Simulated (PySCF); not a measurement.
F2Mn (SMILES [F][Mn][F]), sextet, geometry from GFN2-xTB (such geometries of metal compounds can be far from the true shape); PySCF with HF/6-31G*.

A correct input:

The PySCF input:
```python
from pyscf import gto, scf

mol = gto.Mole()
mol.atom = '''
    Mn    0.009789    0.000267   -0.001718
    F    -0.241809    1.281989   -1.098969
    F     0.214616   -1.282730    1.103741
'''
mol.basis = '6-31g*'
mol.charge = 0
mol.spin = 5
mol.verbose = 4
mol.build()

mf = scf.UHF(mol)
mf.kernel()
```

It converges to -1348.67971 Eh.

Edit:
```diff
 mol.atom = '''
-    Mn    0.009789    0.000267   -0.001718
-    F    -0.241809    1.281989   -1.098969
-    F     0.214616   -1.282730    1.103741
+Mn    0.00978932    0.00026683
+F    -0.24180904    1.28198867   -1.09896899
+F     0.21461649   -1.28272985    1.10374058
 '''
```

Task: What does the program do after this edit?

Result: The z coordinate of atom 1 was lost. The program stops before any SCF cycle: `ValueError: Zmatrix format error at L1 F    -0.24180904    1.28198867   -1.09896899`.

Edit:
```diff
 mol.charge = 0
-mol.spin = 5
+mol.spin = 7
 mol.build()
```

Task: What happens when this is run?

Result: The spin was typed as 7, another state of the same parity. The run ends without an error, but with the wrong result: -1348.34393 Eh against -1348.67971 Eh for the correct input (210.7 kcal/mol). Signs: electrons (alpha, beta) 25, 18 in place of 24, 19; <S^2> 15.77 in place of 8.76.

Edit:
```diff
 mol.charge = 0
-mol.spin = 5
 mol.build()
```

Task: Predict the outcome of the edited job.

Result: spin was left out for an open shell. The program stops before any SCF cycle: `RuntimeError: Electron number 43 and spin 0 are not consistent`.

Edit:
```diff
 mol.atom = '''
-    Mn    0.009789    0.000267   -0.001718
-    F    -0.241809    1.281989   -1.098969
-    F     0.214616   -1.282730    1.103741
+Mn    0.00978932    0.00026683   -0.00171777
+F    -0.06569019    0.38478338   -0.33089314
+F     0.21461649   -1.28272985    1.10374058
 '''
```

Task: What does the program do after this edit?

Result: Atom 2 was placed far too close to atom 1. The run ends without an error, but with the wrong result: -1330.52733 Eh against -1348.67971 Eh for the correct input (18.15 Eh). Signs: nuclear repulsion 321.78 Eh in place of 152.16 Eh.
